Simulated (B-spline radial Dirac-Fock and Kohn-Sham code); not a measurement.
**Two-hole binding energies of Np**

System: the free neptunium atom in the configuration 1s2 2s2 2p6 3s2 3p6 3d10 4s2 4p6 4d10 4f14 5s2 5p6 5d10 5f4 6s2 6p6 6d1 7s2.

Model: Dirac-Fock energy differences between relaxed states, corrected for Breit and QED terms. Program: an atomic code on a B-spline grid. U is the two-hole binding energy less the two single-hole energies, the effective repulsion of the holes after relaxation. Each two-hole energy is an average over J within one jj subconfiguration.

```tsv
holes	E(a) (eV)	E(b) (eV)	E(ab) (eV)	U (eV)
1s⁻¹ 2p3/2⁻¹	118669.8	17615.4	136736.5	451.3
1s⁻¹ 3p1/2⁻¹	118669.8	5378.2	124238.5	190.6
2s⁻²	22438.7	22438.7	45200.7	323.2
2p3/2⁻²	17615.4	17615.4	35543.3	312.4
2s⁻¹ 3d5/2⁻¹	22438.7	3672.9	26240.9	129.3
2p3/2⁻¹ 3d5/2⁻¹	17615.4	3672.9	21415.6	127.2
3p1/2⁻²	5378.2	5378.2	10860.6	104.3
3d3/2⁻²	3858.1	3858.1	?	?
4d3/2⁻²	826.0	826.0	1687.7	35.7
4d5/2⁻²	780.9	780.9	1596.8	34.9
4f5/2⁻²	421.5	421.5	879.5	36.5
4f7/2⁻²	410.1	410.1	856.5	36.3
5p1/2⁻¹ 5p3/2⁻¹	280.5	222.4	520.9	18.0
5p3/2⁻²	222.4	222.4	462.5	17.8
```

Problem. Give the missing two-hole energy and U.

Solution. E(ab) = 7817.9 eV and U = 101.7 eV.

Values without a named source are computed, but for edge energies of neutral atoms, which are taken from tables.
